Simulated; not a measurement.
Au(CO)(OMe) (C₂H₃AuO₂), 8 atoms. Hardware: 4 threads of Arm Neoverse V1 on a shared host.

In the def2 sets Au takes a core potential; there is no spin–orbit coupling. Correlated methods freeze 4 core orbitals; core or outer-core shells of Au are correlated, in sets that lack core-valence functions.

How many basis functions does each of these runs have, and roughly what does it cost? ωB97X-V/def2-TZVP, charge 0 singlet, energy, from earlier orbitals; PBE-D4/def2-TZVP, charge 0 triplet at the geometry of the charge 0 singlet, energy, from earlier orbitals; LC-ωPBE (ω = 0.20 bohr⁻¹)/def2-TZVP, charge 1 doublet at the geometry of the charge 0 singlet, energy, from earlier orbitals; LC-ωPBE (ω = 0.20 bohr⁻¹)/def2-TZVP, charge 0 singlet, energy, from earlier orbitals; PBE-D4/def2-TZVP, charge 1 doublet, energy, from earlier orbitals; PBE0-D4/def2-SVP, charge 0 singlet, energy, from earlier orbitals; r2SCAN-D4/def2-TZVP, charge 0 triplet at the geometry of the charge 0 singlet, energy, from earlier orbitals; PBE0-D4/def2-TZVP, charge 0 singlet, energy, from earlier orbitals; PBE-QIDH/def2-TZVP, charge 0 singlet, energy, from earlier orbitals; CCSD(T)/def2-TZVP, charge 0 singlet, energy, from earlier orbitals; RPA@PBE/def2-TZVP, charge 0 singlet, energy, from earlier orbitals; revPBE-D4/def2-TZVP, charge 0 singlet, energy, from earlier orbitals.

Other jobs shared the machine, so times can vary by a factor of up to 3. A dash marks memory too small to be measured apart from the calling script's.

| run | functions | fitting or Cholesky vectors | wall time | peak host memory (GiB) |
| --- | --- | --- | --- | --- |
| PBE0-D4/def2-SVP, charge 0 singlet, energy, from earlier orbitals | 103 | 1138 | 1.1 s | – |
| revPBE-D4/def2-TZVP, charge 0 singlet, energy, from earlier orbitals | 182 | 1152 | 1.6 s | – |
| LC-ωPBE (ω = 0.20 bohr⁻¹)/def2-TZVP, charge 0 singlet, energy, from earlier orbitals | 182 | 1152 | 1.8 s | – |
| PBE0-D4/def2-TZVP, charge 0 singlet, energy, from earlier orbitals | 182 | 1205 | 1.9 s | – |
| PBE-D4/def2-TZVP, charge 1 doublet, energy, from earlier orbitals | 182 | 1152 | 2.8 s | – |
| PBE-QIDH/def2-TZVP, charge 0 singlet, energy, from earlier orbitals | 182 | 1335 | 3.7 s | – |
| RPA@PBE/def2-TZVP, charge 0 singlet, energy, from earlier orbitals | 182 | 1335 | 4 s | – |
| ωB97X-V/def2-TZVP, charge 0 singlet, energy, from earlier orbitals | 182 | 1155 | 6 s | – |
| LC-ωPBE (ω = 0.20 bohr⁻¹)/def2-TZVP, charge 1 doublet at the geometry of the charge 0 singlet, energy, from earlier orbitals | 182 | 1152 | 7.5 s | – |
| PBE-D4/def2-TZVP, charge 0 triplet at the geometry of the charge 0 singlet, energy, from earlier orbitals | 182 | 1152 | 7.5 s | – |
| r2SCAN-D4/def2-TZVP, charge 0 triplet at the geometry of the charge 0 singlet, energy, from earlier orbitals | 182 | 1152 | 18 s | – |
| CCSD(T)/def2-TZVP, charge 0 singlet, energy, from earlier orbitals | 182 | 1335 | 2 min | 2.5 |
